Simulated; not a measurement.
Species: Hs I. Configuration: [Rn] 5f12.5 6d7 7s2 7p0.5 (fractional occupations, a model configuration).

All-electron calculation, scalar-relativistic Kohn-Sham, PBE, spin-unpolarised, spherical densities, point nucleus. Program: a radial shooting solver on a logarithmic mesh with Libxc functionals.

Energy parts (eV):
| part | energy |
|---|---|
| total | -1159819.21 |
| kinetic | 1509481.84 |
| electron-nucleus | -3068135.91 |
| Hartree | 416165.38 |
| exchange-correlation | -17330.53 |

Orbitals (lengths in bohr, moments of r in powers of bohr; r(90%) holds 90 % of the orbital's charge):
| orbital | occ. | eigenvalue (eV) | r(90%) |
|---|---|---|---|
| 1s | 2 | -175174.9 | 0.0198 |
| 2s | 2 | -35043.73 | 0.0693 |
| 2p | 6 | -26836.25 | 0.0717 |
| 3s | 2 | -9296.638 | 0.169 |
| 3p | 6 | -7098.703 | 0.185 |
| 3d | 10 | -5692.453 | 0.175 |
| 4s | 2 | -2604.797 | 0.349 |
| 4p | 6 | -1894.148 | 0.392 |
| 4d | 10 | -1358.428 | 0.413 |
| 4f | 14 | -845.9472 | 0.408 |
| 5s | 2 | -655.9340 | 0.683 |
| 5p | 6 | -422.4216 | 0.791 |
| 5d | 10 | -230.5125 | 0.914 |
| 6s | 2 | -113.6538 | 1.42 |
| 5f | 12.5 | -53.5763 | 1.19 |
| 6p | 6 | -52.9116 | 1.81 |
| 7s | 2 | -9.2417 | 3.87 |
| 6d | 7 | -7.9877 | 2.93 |
| 7p | 0.5 | -1.6588 | 7.29 |

The highest occupied level is 7p at -1.659 eV. The density falls to 0.001 e/bohr^3 at r = 4.66 bohr.

Run time: the run behind this needed 0.22 s of wall time on one thread (processor not recorded).
